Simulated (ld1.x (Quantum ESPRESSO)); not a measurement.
# An all-electron radial function and its pseudo partner (polonium)

Columns: radius, all-electron u(r) and pseudo u(r) of the 6p shell (level -6.26 eV) of polonium in the configuration [Xe] 4f14 5d10 6s1 6p5; PBE, scalar-relativistic, TM semilocal scheme, ld1.x (Quantum ESPRESSO) 7.5.

```
r (bohr)  all-electron  pseudo
   0.088       -0.0838  0.0056
   0.175       -0.0512  0.0213
   0.262        0.1721  0.0451
   0.350        0.1809  0.0741
   0.438        0.0319  0.1044
   0.525       -0.1395  0.1323
   0.612       -0.2628  0.1560
   0.700       -0.3180  0.1749
   0.788       -0.3095  0.1895
   0.875       -0.2541  0.2018
   0.962       -0.1687  0.2143
   1.050       -0.0662  0.2300
   1.138        0.0415  0.2514
   1.225        0.1457  0.2804
   1.312        0.2432  0.3186
   1.400        0.3321  0.3666
   1.487        0.4092  0.4210
   1.575        0.4760  0.4784
   1.662        0.5312  0.5314
   1.750        0.5767  0.5767
   1.838        0.6128  0.6128
   1.925        0.6399  0.6399
   2.012        0.6596  0.6596
   2.100        0.6727  0.6727
   2.188        0.6800  0.6800
   2.275        0.6821  0.6821
```

(1) How many radial nodes do the two functions have?

(2) At about which radius was the pseudo-wave matched?

(3) Is the pseudo-wave norm-conserving?

Answers

(1) The all-electron 6p function has n − l − 1 = 4 (the table is too coarse to show those close to the nucleus); the pseudo-wave has 0, since the states of the same l below it are removed with the core.

(2) 1.75 bohr. The columns agree to 0.0005 from 1.66 bohr on; several derivatives are matched, so the curves merge somewhat inside the radius.

(3) Yes: the TM semilocal scheme keeps the norm inside the radius equal to the all-electron one, which fixes the energy derivative of the logarithmic derivative at the level.

Run time: the calculation behind this needed 5.8 s (wall time) on one thread (processor not recorded).
